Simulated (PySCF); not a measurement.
**Computed structure and properties of Pt(C2H4)2**

System: Pt(C2H4)2 (singlet); start: template (D2d). Method: PySCF 2.14.0, RKS BP86, Pt def2-SVP with ECP60, C def2-SVP, H def2-SVP; non-relativistic Hamiltonian with scalar-relativistic core potentials where named; density fitting; no spin-orbit coupling.

Input of the relaxation:

```python
mol = gto.M(atom='''
Pt     0.00000    -0.00000     0.00000
C      0.49500     0.49500     1.97990
C     -0.49500    -0.49500     1.97990
H      0.23330     1.53440     2.17990
H      1.53440     0.23330     2.17990
H     -1.53440    -0.23330     2.17990
H     -0.23330    -1.53440     2.17990
C      0.49500    -0.49500    -1.97990
C     -0.49500     0.49500    -1.97990
H      0.23330    -1.53440    -2.17990
H      1.53440    -0.23330    -2.17990
H     -1.53440     0.23330    -2.17990
H     -0.23330     1.53440    -2.17990''',
    basis={'Pt': 'def2-SVP', 'C': 'def2-SVP', 'H': 'def2-SVP'},
    ecp={'Pt': 'def2-SVP'},
    charge=0, spin=0)
mf = dft.RKS(mol, xc='B88,P86')
mf.grids.atom_grid = (50, 194)
mf = mf.density_fit()  # fitting sets: Pt def2-universal-JKFIT, C def2-universal-JKFIT, H def2-universal-JKFIT
mf.conv_tol = 1e-08; mf.max_cycle = 55
mf.kernel(dm0)  # dm0: converged density of the start geometry
# quasi-Newton relaxation in Cartesian coordinates to a largest gradient under 0.00045 Eh/bohr, steps kept in the point group
```

Run from Python with OMP_NUM_THREADS=2; the lines above give its settings. Where DIIS fails, smearing, a level shift and second-order steps follow.
It took 47 s on 2 threads of Intel(R) Xeon(R) Platinum 8375C CPU @ 2.90GHz (Ice Lake), on a shared host, from the converged density of the start.

Course of the relaxation:

| step | energy above end (eV) | largest force component within the symmetry (eV/Å) |
| --- | --- | --- |
| 0 | 0.0833 | 0.494 |
| 1 | 0.0101 | 0.171 |
| 2 | 0.0018 | 0.064 |
| 3 | 0.0000 | 0.007 |
| 4 | 0.0000 | 0.002 |

Relaxed geometry (D2d):

```xyz
13

Pt    0.0000    0.0000    0.0000
C     0.4988    0.4988    2.0258
C    -0.4988   -0.4988    2.0258
H     0.2397    1.5577    2.2023
H     1.5577    0.2397    2.2023
H    -1.5577   -0.2397    2.2023
H    -0.2397   -1.5577    2.2023
C     0.4988   -0.4988   -2.0258
C    -0.4988    0.4988   -2.0258
H     0.2397   -1.5577   -2.2023
H     1.5577   -0.2397   -2.2023
H    -1.5577    0.2397   -2.2023
H    -0.2397    1.5577   -2.2023
```

```csv
contact,Å
Pt1–C2 (C2H4),2.145
Pt1–C8 (C2H4),2.145
```

On the finer grid (75, 302):

The HOMO is -5.07 eV. The LUMO is -1.51 eV, the dipole about the centre of mass is 0.00 D and the set of Mulliken populations of Pt1 outside the core potential is s 3.07, p 6.19, d 9.01, f 0.02. The D3(BJ) dispersion energy (not in the energies) is -0.486 eV.

```
atom  Mulliken (e)  Löwdin (e)  spin (e)
 Pt1         -0.29       -0.31      0.00
  C2         -0.11       -0.04      0.00
  C3         -0.11       -0.04      0.00
  H4          0.09        0.06      0.00
  H5          0.09        0.06      0.00
  H6          0.09        0.06      0.00
  H7          0.09        0.06      0.00
  C8         -0.11       -0.04      0.00
  C9         -0.11       -0.04      0.00
 H10          0.09        0.06      0.00
 H11          0.09        0.06      0.00
 H12          0.09        0.06      0.00
 H13          0.09        0.06      0.00
```

On the grid (50, 194), as all that follows. Harmonic modes: a minimum; lowest 88 cm⁻¹ (negative: unstable), highest 3136 cm⁻¹, zero-point energy 2.814 eV.

Taking off one C2H4 (charge 0, singlet; the rest: singlet) in vacuum, both parts rigid, costs 2.36 eV; the small basis without counterpoise inflates it.

Rigid scan of C2H4 along the line from its metal:

```
distance to the ligand's centre (Å)  energy (eV)
                               1.84        1.176
                               1.94        0.435
                               2.04        0.091
                               2.14        0.000
                               2.24        0.064
                               2.34        0.217
                               2.54        0.632
                               2.84        1.238
                               3.24        1.785
                               3.74        2.121
```

One start shape was tried, so this needn't be the lowest isomer.
